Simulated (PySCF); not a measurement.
Input of a run (PBE0-D3(BJ)/def2-SVP geometry optimisation, gas phase (PySCF 2.14.0)), started from a GFN2-xTB structure with every atom displaced at random (by about 0.01 Å):
```
{"job": {"xc": "PBE0", "basis": "def2-SVP", "d3": "d3bj", "grid": 1, "shake": 0.01, "kind": "geom"}, "charge": 0, "multiplicity": 1}
C     -0.285230     1.184330    -0.122820
O      1.074080     0.853640    -0.199310
Ge     1.137780    -0.966820     0.014950
Si    -1.122380    -0.483020     0.147320
H     -0.594020     1.707310    -1.066010
H     -0.452960     1.932180     0.684540
H      2.143960    -1.184660     1.181550
H      1.960300    -1.471140    -1.189670
H     -2.001440    -0.941430    -0.933540
H     -1.809670    -0.651310     1.461940
```

Output (energies in Eh, forces in Eh/bohr):
```
step   0  E = -2482.45561459  max force = 0.035283
step   1  E = -2482.46207207  max force = 0.006513
step   2  E = -2482.46257642  max force = 0.001573
step   3  E = -2482.46263764  max force = 0.000900
step   4  E = -2482.46265693  max force = 0.000202
step   5  E = -2482.46265880  max force = 0.000118
optimisation converged
```

Summarise the run.

The energy falls by 0.192 eV over 6 energy and gradient evaluations, the largest force component goes from 0.0353 to 1.2e-04 Eh/bohr, and the atoms move by 0.073 Å rms after alignment. The bond that changes most is Ge3–Si4 (ends: germanium bonded to O, Si and 2 H; SiH2 silicon), which lengthens by 0.062 Å. Bonds longer at the end by more than 0.005 Å: 4 of 10; shorter: 4. Among the angles that change most is H7–Ge3–H8, from 101.2° to 109.2°. The energy never rose by more than 1e-6 Eh on the way. The first step brought 92 % of the lowering.

What are the final bond lengths?

C1–O2 1.425 Å, O2–Ge3 1.823 Å, Ge3–Si4 2.377 Å, C1–Si4 1.931 Å, C1–H5 1.106 Å, C1–H6 1.106 Å, Ge3–H7 1.543 Å, Ge3–H8 1.543 Å, Si4–H9 1.495 Å, Si4–H10 1.495 Å. Numbering counts from 1 in the input's order; the species is `C1[O][GeH2][SiH2]1`.

The run used 108 basis functions and 37 SCF cycles in all. On an Arm Neoverse V1 with one thread, no GPU, on a shared host, this took 29 s of wall time and 0.45 GiB of memory at its peak.

Whether it is a minimum is left open (no frequencies).
